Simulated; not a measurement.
Reactions of CH$_{4}$OSeSi, SMILES `O=C([SiH3])[SeH]`.

Gas-phase electronic energies from the program, PBE0-D4/def2-TZVP geometries. CCSD(T)/CBS is the MP2 limit (def2-TZVPP, def2-QZVPP) plus CCSD(T) − MP2 in def2-TZVPP, frozen cores. This one scheme is used for every species. DFT in def2-TZVPP. def2 core potentials past Kr. For Ge, In, Se, Sn outer-core shells are correlated without core-valence functions, which leaves a few kJ/mol of doubt a bond. Scalar relativity is left out up to krypton. One conformer a species, not always the lowest.

```tsv
reaction	r2SCAN-D4 (kcal/mol)	HF/CBS(def2) (kcal/mol)	B2PLYP (kcal/mol)	CCSD(T)/CBS(def2) (kcal/mol)
`O=C([SiH3])[SeH]` + `CCO[SiH3]` → `CC[SiH3]` + `O=C([SeH])O[SiH3]`	-21.4	-22.0	-20.4	-20.4
`O=C([SiH3])[SeH]` + `O[SiH2]F` → `O=C([SiH3])O[SiH2]F` + H₂Se	-2.3	-9.3	-2.9	-3.0
`O=C([SiH3])[SeH]` + `[OH][In]([OH])[OH]` → `[OH][In]([OH])[O][SiH3]` + `O=C[SeH]`	-24.8	-33.4	-26.1	-25.7
`O=C([SiH3])[SeH]` + `N[SiH2]CCl` → `ClC[SiH2][SeH]` + `NC(=O)[SiH3]`	-11.4	-14.1	-10.7	-10.7
`O=C([SiH3])[SeH]` + `[SH][AlH][SH]` → `[SiH3][S][AlH][SH]` + `O=C[SeH]`	-16.5	-17.6	-15.8	-16.4
`O=C([SiH3])[SeH]` + `C[O][GeH]([NH2])[Cl]` → `C[O][GeH]([Cl])[SeH]` + `NC(=O)[SiH3]`	-20.0	-21.9	-19.2	-18.5
`O=C([SiH3])[SeH]` + `[SeH][SnH3]` → `[SeH][SeH]` + `O=[C]([SiH3])[SnH3]`	28.3	25.9	26.7	27.4
`O=C([SiH3])[SeH]` + `OC1[SiH2]S1` → `[SiH3]C1[SiH2]S1` + `O=C(O)[SeH]`	-28.6	-32.0	-28.3	-28.8
`O=C([SiH3])[SeH]` + `FCF` → `O=C([SiH3])C(F)F` + H₂Se	8.6	1.9	7.6	6.1
`O=C([SiH3])[SeH]` + `[CH3][Al]([OH])[AlH2]` → `[CH3][Al]([AlH2])[SiH3]` + `O=C(O)[SeH]`	24.7	25.4	27.9	28.2
```

Largest T1 diagnostic: 0.017, for `[OH][In]([OH])[OH]`.

Wall-clock times of runs on species here (3 to 12 atoms): PBE0-D4/def2-TZVPP single point (27 runs), 0.45 to 8.5 s each; PBE0-D4/def2-TZVP vibrational analysis (18 runs), 4.5 s to 4.6 min each. They ran on 2 to 4 threads of various AMD EPYC, Arm Neoverse and Intel Xeon processors (where recorded). Some hosts were shared, and the program was a development build.
